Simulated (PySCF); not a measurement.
Si(F)2(OH)(OSiH3) (F2H4O2Si2), SMILES O[Si](F)(F)O[SiH3]. Heavy atoms are numbered as in [OH:1][Si:2]([F:3])([F:4])[O:5][SiH3:6]. Hydrogens are named by the atom that carries them.

Coordinates come from a PBE-D3(BJ)/def2-SVP optimisation. The structure was generated by enumeration, and PubChem lists no compound with its InChIKey, so it may never have been made. One conformer was computed; it need not be the lowest.

Method: HF/def2-TZVP in PySCF.

Atomic charges (e), one atom of each kind:

| atom | meta-Löwdin | IAO | Mulliken |
|---|---|---|---|
| O1 (OH) | -0.79 | -0.84 | -0.62 |
| Si2 | 1.94 | 2.06 | 1.30 |
| F3 | -0.55 | -0.58 | -0.41 |
| O5 | -0.92 | -0.97 | -0.59 |
| Si6 (SiH3) | 0.93 | 1.07 | 0.48 |
| H on O1 | 0.37 | 0.39 | 0.36 |
| H on Si6 | -0.14 | -0.19 | -0.04 |

### Question
Give the Mayer and Wiberg (Löwdin basis) orders of the bonds. (The exact figures need the calculation; the answer reports its results.)

### Answer

```csv
bond,Mayer,Wiberg
O1–Si2,1.16,1.65
Si2–F3,0.98,1.59
Si2–F4,1.00,1.60
Si2–O5,1.15,1.57
O5–Si6,0.96,1.45
```
